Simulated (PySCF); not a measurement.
# [Yb(NC)3]−: one run

[Yb(NC)3]− (singlet in the valence; each metal's 4f electrons, 14 of them, lie in its core potential, out of spins and levels). PySCF 2.14.0, RKS PBE0, Yb lcecp-0-SVP with ECP60, N def2-SVP, C def2-SVP; non-relativistic Hamiltonian with scalar-relativistic core potentials where named; density fitting; no spin-orbit coupling. Purpose: finer grid at the relaxed geometry.

```python
mol = gto.M(atom='''
Yb     0.00000    -0.00000    -0.00000
N      2.38596     0.00002    -0.00000
C      3.56559     0.00003    -0.00000
N     -1.19300     2.06629    -0.00000
C     -1.78282     3.08788    -0.00000
N     -1.19296    -2.06631     0.00000
C     -1.78277    -3.08790     0.00000''',
    basis={'Yb': 'lcecp-0-SVP', 'N': 'def2-SVP', 'C': 'def2-SVP'},
    ecp={'Yb': 'lcecp-0-SVP'},
    charge=-1, spin=0)
mf = dft.RKS(mol, xc='PBE0')
mf.grids.atom_grid = (75, 302)  # f atoms: unpruned, at least (60, 302)
mf = mf.density_fit()  # fitting sets: Yb AutoAux, N def2-universal-JKFIT, C def2-universal-JKFIT
mf.conv_tol = 1e-09; mf.max_cycle = 55
mf.kernel(dm0)  # dm0: converged density of the relaxed state
mf.nuc_grad_method().kernel()
```

Run from Python with OMP_NUM_THREADS=2; the lines above give its settings. Where DIIS fails, smearing, a level shift and second-order steps follow.
It took 20 s on 2 threads of Intel(R) Xeon(R) Platinum 8488C (Sapphire Rapids), with other jobs on the host, with gradient, populations and further properties, from an already converged density.

The 4f levels lie in the core potential and are missing.

Q: What are the Mulliken charges and spins?

A: 
| atom | charge (e) | spin (e) |
| --- | --- | --- |
| Yb1 | 0.847 | 0.000 |
| N2 | -0.356 | 0.000 |
| C3 | -0.260 | 0.000 |
| N4 | -0.356 | 0.000 |
| C5 | -0.260 | 0.000 |
| N6 | -0.356 | 0.000 |
| C7 | -0.260 | 0.000 |

Q: What forces act on the atoms (eV/Å)?

A: 
```
Yb   0.00  0.00  0.00
N   -0.01  0.00  0.00
C    0.00  0.00  0.00
N    0.00 -0.01  0.00
C    0.00  0.00  0.00
N    0.00  0.01  0.00
C    0.00  0.00  0.00
```
Forces carry noise of the integration grid, about 0.01 to 0.03 eV/Å.

An lcecp potential fixes the number of 4f electrons, so in runs with it no electron can move into or out of that shell.
